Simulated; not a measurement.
Reactions of `O=[CH][GeH2][AlH2]`.

Gas-phase electronic energies from the program, PBE0-D4/def2-TZVP geometries. CCSD(T)/CBS is the MP2 limit (def2-TZVPP, def2-QZVPP) plus CCSD(T) − MP2 in def2-TZVPP, frozen cores. This one scheme is used for every species. DFT in def2-TZVPP. def2 core potentials past Kr. For Br, Ge, Se, Sn outer-core shells are correlated without core-valence functions, which leaves a few kJ/mol of doubt a bond. Scalar relativity is left out up to krypton. Each species was taken in one conformer, which may not be the lowest. Close contacts that the SMILES don't draw, and that count in the energies: Al···F 2.01 Å in `FC[SiH2][NH][AlH2]`.

```
                                                                     reaction  CCSD(T)/CBS(def2) (kJ/mol)
`O=[CH][GeH2][AlH2]` + `[SiH3]CCBr` → `O=[CH][GeH2][SiH3]` + `[AlH2][CH2]CBr`                           ?
   `O=[CH][GeH2][AlH2]` + `N[SiH2]CF` → `FC[SiH2][NH][AlH2]` + `O=[CH][GeH3]`                        -100
  `O=[CH][GeH2][AlH2]` + ethylmethylamine → `CC[N](C)[AlH2]` + `O=[CH][GeH3]`                           ?
           `O=[CH][GeH2][AlH2]` + `COC(C)C` → `C[O][GeH2][AlH2]` + `CC(C)C=O`                         -88
  `O=[CH][GeH2][AlH2]` + `[SiH3][SeH]` → `[AlH2][SeH]` + `O=[CH][GeH2][SiH3]`                         -57
           `O=[CH][GeH2][AlH2]` + `NBF` → `[NH2][GeH2][CH]=O` + `F[BH][AlH2]`                         212
    `O=[CH][GeH2][AlH2]` + `[OH][SnH3]` → `O=[CH][GeH3]` + `[OH][SnH2][AlH2]`                           ?
     `O=[CH][GeH2][AlH2]` + `C=C(O)S` → `O/C(S)=[CH]/[AlH2]` + `O=[CH][GeH3]`                           7
     `O=[CH][GeH2][AlH2]` + `N[SiH2]F` → `F[SiH2][NH][AlH2]` + `O=[CH][GeH3]`                         -73
                 `O=[CH][GeH2][AlH2]` + `BN` → `B[NH][AlH2]` + `O=[CH][GeH3]`                         -49
```

Fill in the missing values. (Estimate.)

The calculation gave: `O=[CH][GeH2][AlH2]` + `[SiH3]CCBr` → `O=[CH][GeH2][SiH3]` + `[AlH2][CH2]CBr`: +13.6 kJ/mol; `O=[CH][GeH2][AlH2]` + ethylmethylamine → `CC[N](C)[AlH2]` + `O=[CH][GeH3]`: -59.5 kJ/mol; `O=[CH][GeH2][AlH2]` + `[OH][SnH3]` → `O=[CH][GeH3]` + `[OH][SnH2][AlH2]`: -8.7 kJ/mol.

Largest T1 diagnostic: 0.015, for `O=[CH][GeH2][AlH2]`.

Wall-clock times of runs on species here (5 to 15 atoms): PBE0-D4/def2-TZVPP single point (25 runs), 0.45 to 3.6 s each; MP2/def2-QZVPP single point (22 runs), 6 to 37 s each; PBE0-D4/def2-TZVP relaxation (25 runs), 3 to 76 s each; CCSD(T)/def2-TZVPP single point (25 runs), 2.1 s to 14 min each; PBE0-D4/def2-TZVP vibrational analysis (19 runs), 9 s to 3.2 min each; CCSD(T)/def2-QZVPP single point (3 runs), 18 s to 2.8 min each. They ran on 2 to 4 threads of various AMD EPYC, Arm Neoverse and Intel Xeon processors (where recorded). Some hosts were shared, and the program was a development build.
